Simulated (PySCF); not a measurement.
From one molecule to another.

First species: C₈H₁₂.
SMILES: `C=C[C@H](C)CC#CC`

Second species: C8H12.
SMILES: `CC=C=CC1CCC1`

Levels: PBE0/pcSseg-1 for dipole moment, HOMO energy, LUMO energy and HOMO–LUMO gap; GFN2-xTB for rotational constant A and rotational constant C. Geometries: GFN2-xTB. Each species is one conformer at its optimised geometry, gas phase, non-relativistic unless stated. Electronic properties by PySCF.

The conformers computed, where there is a choice (atom-mapped SMILES and torsion angles):
- `[CH2:1]=[CH:2][C@H:3]([CH3:4])[CH2:5][C:6]#[C:7][CH3:8]`: C1–C2–C3–C4 -121°, C2–C3–C5–C6 -172°
- `[CH3:1][CH:2]=[C:3]=[CH:4][CH:5]1[CH2:6][CH2:7][CH2:8]1`: C3–C4–C5–C6 129°

Values for the first species:

* Dipole moment: 0.46 D
* HOMO energy: -7.08 eV
* LUMO energy: 0.41 eV
* HOMO–LUMO gap: 7.49 eV
* Rotational constant A: 5.124 GHz
* Rotational constant C: 0.777 GHz

Question: Estimate the same properties for the second species, and the change in each.

Answer: 
```
             property      first     second  second less first
        dipole moment     0.46 D     0.31 D            -0.15 D
          HOMO energy   -7.08 eV   -7.02 eV           +0.06 eV
          LUMO energy    0.41 eV    0.58 eV           +0.17 eV
        HOMO–LUMO gap    7.49 eV    7.60 eV           +0.11 eV
rotational constant A  5.124 GHz  6.633 GHz         +1.509 GHz
rotational constant C  0.777 GHz  0.782 GHz         +0.005 GHz
```

On the first: The dipole equals about 1.5 × 10⁻³⁰ C·m (1 D = 3.33564 × 10⁻³⁰ C·m). A dipole of 0.46 D is allowed in C1, and pure rotational transitions are dipole-allowed.

On the second: In atomic units the dipole is 0.12 e·bohr (1 au = 2.5417 D). A dipole of 0.31 D is allowed in C1, and pure rotational transitions are dipole-allowed.

Timing: of two timed runs behind this (PBE0/pcSseg-1 NMR shielding; inputs of 20 atoms), the shorter took 24 s of wall time and the longer 55 s, on one thread of Arm Neoverse N1 or Arm Neoverse V2. The hosts were shared with other jobs.
